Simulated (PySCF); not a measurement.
H₂Cl₂FGaO (SMILES O.[F][Ga]([Cl])[Cl]), singlet, at a GFN2-xTB geometry (such geometries of metal compounds can be far from the true shape), atoms displaced at random by about 0.08 Å a coordinate.

The PySCF input:
```python
from pyscf import gto, scf, dft

mol = gto.M(
    atom='''
Ga    0.162838    0.094037    0.110782
F     1.753787   -1.054056   -0.008881
Cl   -0.001846    1.006605    1.826481
Cl   -0.460623    0.583134   -2.055557
O    -0.993378   -1.845875    0.460269
H    -0.606697   -2.314760    1.171853
H    -0.632742   -2.534814   -0.371574
''',
    basis='sto-3g',
    charge=0,
    spin=0,
    verbose=3,
)

mf = dft.RKS(mol)
mf.xc = 'pbe0'
mf.kernel()
g = mf.nuc_grad_method()
grad = g.kernel()
```

**Question.** Predict the HOMO-LUMO gap from PBE0/STO-3G, gradient (PySCF).

**Answer.** 5.05 eV

**Question.** Predict the Mulliken (on the basis functions themselves) charges in atom order from PBE0/STO-3G, gradient.

**Answer.** Ga1 0.53, F2 -0.17, Cl3 -0.30, Cl4 -0.32, O5 -0.24, H6 0.27, H7 0.22

**Question.** Roughly what does it cost on one core?

**Answer.** around 11 core-seconds (rough).
